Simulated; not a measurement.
Species: the fermium ion Fm+. Configuration: [Rn] 5f12 7s1. Calculated with a radial shooting solver on a logarithmic mesh with Libxc functionals: Dirac Kohn-Sham, PBE, spin-unpolarised, spherical densities, finite nucleus; open shells are shared between the two j in proportion to 2j + 1; Fermi nuclear charge, rms radius 5.89 fm (estimated from 0.836 A^(1/3) + 0.57 fm).

Unscreened Slater integrals over Kohn-Sham orbitals (cm^-1). Large and small components are both included.

integral,value
"F0(7s1/2,7s1/2)",56521
"F0(7s1/2,5f7/2)",71618
"G3(7s1/2,5f7/2)",4105.4
"F0(7s1/2,5f5/2)",71851
"G3(7s1/2,5f5/2)",3739.9
"F0(7s1/2,6p3/2)",69036
"G1(7s1/2,6p3/2)",9118.2
"F0(5f7/2,5f7/2)",176770
"F2(5f7/2,5f7/2)",85940
"F4(5f7/2,5f7/2)",55655
"F6(5f7/2,5f7/2)",40721
"F0(5f7/2,5f5/2)",180100
"F2(5f7/2,5f5/2)",87762
"F4(5f7/2,5f5/2)",56907
"G2(5f7/2,5f5/2)",87608
"G4(5f7/2,5f5/2)",56828
"G6(5f7/2,5f5/2)",41610
"F0(5f7/2,6p3/2)",134210
"F2(5f7/2,6p3/2)",56384
"G2(5f7/2,6p3/2)",35866
"G4(5f7/2,6p3/2)",26310
"F0(5f5/2,5f5/2)",183600
"F2(5f5/2,5f5/2)",89767
"F4(5f5/2,5f5/2)",58305
"F0(5f5/2,6p3/2)",135590
"F2(5f5/2,6p3/2)",55814
"G2(5f5/2,6p3/2)",34048
"G4(5f5/2,6p3/2)",25206
"F0(6p3/2,6p3/2)",117180
"F2(6p3/2,6p3/2)",63642

The run behind this took 0.26 s of wall time on one thread (processor not recorded).
